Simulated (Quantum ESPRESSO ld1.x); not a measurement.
Pa35+, 56 electrons, occupied as [Kr] 4d10 4f10 (the NIST ground configuration).

All-electron calculation, scalar-relativistic Kohn-Sham, LDA (Slater exchange, VWN5 correlation), spin-polarised, spherical densities, point nucleus; open shells are filled with parallel spins first. Program: ld1.x of Quantum ESPRESSO 7.5.

Energy parts (hartree):
part                      energy
total                 -26555.819
kinetic                31216.773
electron-nucleus      -64668.269
Hartree                 7296.889
exchange-correlation    -401.213

Orbitals (lengths in bohr, moments of r in powers of bohr; r(90%) holds 90 % of the orbital's charge):
orbital	occ.	eigenvalue (hartree)	<r^2>	<r>	r(90%)
1s down	1	-4196.28	0.0002697	0.01387	0.0256
1s up	1	-4196.28	0.0002697	0.01387	0.0256
2s up	1	-817.255	0.004035	0.05823	0.0909
2s down	1	-817.243	0.004035	0.05823	0.0909
2p up	3	-688.718	0.003590	0.05412	0.0885
2p down	3	-688.707	0.003590	0.05412	0.0885
3s up	1	-237.849	0.02575	0.1500	0.220
3s down	1	-237.651	0.02573	0.1499	0.220
3p up	3	-202.034	0.02747	0.1539	0.230
3p down	3	-201.827	0.02744	0.1538	0.230
3d up	5	-170.647	0.02280	0.1397	0.216
3d down	5	-170.482	0.02276	0.1396	0.216
4s up	1	-90.1355	0.1143	0.3185	0.454
4s down	1	-89.8548	0.1144	0.3187	0.454
4p up	3	-78.0332	0.1305	0.3394	0.488
4p down	3	-77.7706	0.1307	0.3397	0.488
4d up	5	-65.9238	0.1372	0.3461	0.508
4d down	5	-65.6656	0.1375	0.3466	0.508
4f up	7	-53.4362	0.1251	0.3301	0.500
4f down	3	-53.1437	0.1257	0.3308	0.502
5s up	0	-45.7454	0.3899	0.5915	0.822
5s down	0	-45.6148	0.3912	0.5926	0.824
5p up	0	-40.9748	0.4475	0.6327	0.883
5p down	0	-40.8592	0.4492	0.6339	0.884

The highest occupied level is 4f down at -1446.1 eV. Summed over all electrons, <r^2> = 4.112 bohr^2, which gives a Langevin (diamagnetic) susceptibility term of -3.26 x 10^-6 cm^3/mol.

Cost: the calculation behind this took 0.86 s on one thread (processor not recorded).
